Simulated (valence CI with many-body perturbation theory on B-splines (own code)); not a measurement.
**E1 line list for Fl11+**

Level of theory: relativistic CI+MBPT: three valence electrons over a frozen Dirac-Fock core [Rn] 5f14, a basis of 7 s, 7 p, 8 d, 6 f, 4 g, 1 h functions for each j, with the one-electron correlation potential Σ1 (screened to all orders), the two-electron term Σ2, the three-electron term Σ3, Breit, model QED; selected single and double excitations, second order for the rest, scaled by the run's own slope (own B-spline code, finite nucleus).

No measured spectrum was set against this ion. As an estimate, terms of the open shell hold to 2 to 4 % of their energy, and close levels can change places. Excitations out of the core, of the other parity, are not computed and may begin above about 43.2 eV (a cautious bound); beyond it only levels of the ground parity were kept, without lifetimes. The start configuration was taken from a lighter ion of the sequence.

Lines 51 to 65 of 65 in falling wavelength, among levels below 43.233 eV, chosen from the strongest by gf and those to the six lowest levels. Wavelengths and rates use the calculated energies, so an error of 2000 cm⁻¹ moves a line at 41.75 nm by 0.83 % and its rate by three times that or more. Electric multipoles are in the length gauge, E1 and E2 with the static RPA response of the core. Weak lines are less certain than strong ones. Lines between different terms over intervals too small for the method are left out, as are lines whose strength nearly cancels. The highest levels of a list are the least certain.

Levels are named by their leading jj configuration (3d3/2^4 stands for four electrons in 3d with j = 3/2), which in mixed levels can hold well under half, so a name can repeat and another be missing. Letters in brackets count levels of one name in rising energy.

| λ vac (nm) | Upper | Lower | A (s⁻¹) | log gf | Branch % |
| --- | --- | --- | --- | --- | --- |
| 41.75 | (6d3/2^2 7p1/2) J=1/2 | (6d3/2 6d5/2^2) J=1/2 | 1.55e+08 | -2.09 | 0.7 |
| 41.59 | (6d3/2^2 7p1/2) J=5/2 | (6d3/2^2 6d5/2) J=5/2 [b] | 3.02e+07 | -2.33 | 0.4 |
| 41.48 | (6d3/2^2 7p1/2) J=1/2 | (6d3/2 6d5/2^2) J=3/2 [a] | 2.68e+06 | -3.86 | 0.0 |
| 39.71 | (6d3/2^2 7p1/2) J=3/2 | (6d3/2^2 6d5/2) J=5/2 [b] | 1.03e+07 | -3.01 | 0.0 |
| 37.92 | (6d3/2^2 7p1/2) J=5/2 | (6d3/2^2 6d5/2) J=7/2 | 2.64e+07 | -2.47 | 0.4 |
| 37.27 | (6d3/2^2 7p1/2) J=5/2 | (6d3/2^2 6d5/2) J=3/2 | 5.09e+07 | -2.20 | 0.7 |
| 36.44 | (6d3/2^2 7p1/2) J=5/2 | (6d3/2^2 6d5/2) J=5/2 [a] | 6.20e+06 | -3.13 | 0.1 |
| 36.42 | (6d3/2^2 7p1/2) J=3/2 | (6d3/2^2 6d5/2) J=1/2 | 4.26e+07 | -2.47 | 0.2 |
| 35.76 | (6d3/2^2 7p1/2) J=3/2 | (6d3/2^2 6d5/2) J=3/2 | 5.53e+07 | -2.37 | 0.2 |
| 35.00 | (6d3/2^2 7p1/2) J=3/2 | (6d3/2^2 6d5/2) J=5/2 [a] | 1.10e+05 | -5.09 | 0.0 |
| 34.43 | (6d3/2^2 7p1/2) J=1/2 | (6d3/2^2 6d5/2) J=1/2 | 1.21e+08 | -2.37 | 0.5 |
| 33.83 | (6d3/2^2 7p1/2) J=1/2 | (6d3/2^2 6d5/2) J=3/2 | 1.75e+08 | -2.22 | 0.7 |
| 31.65 | (6d3/2^2 7p1/2) J=5/2 | (6d3/2^3) J=3/2 | 4.40e+09 | -0.40 | 63.9 |
| 30.55 | (6d3/2^2 7p1/2) J=3/2 | (6d3/2^3) J=3/2 | 2.53e+10 | 0.15 | 89.6 |
| 29.14 | (6d3/2^2 7p1/2) J=1/2 | (6d3/2^3) J=3/2 | 2.04e+10 | -0.28 | 87.5 |

Q: How does gf follow from A for the line at 39.71 nm?

A: gf = 1.4992 × (2J+1)_upper × A / σ², with σ = 251809 cm⁻¹ and 2J+1 = 4: gf = 0.000977.

The calculation behind this needed 1.9 min (wall time) on one thread of Intel Xeon at 2.3 GHz. The host was shared with other jobs, which can slow a run.
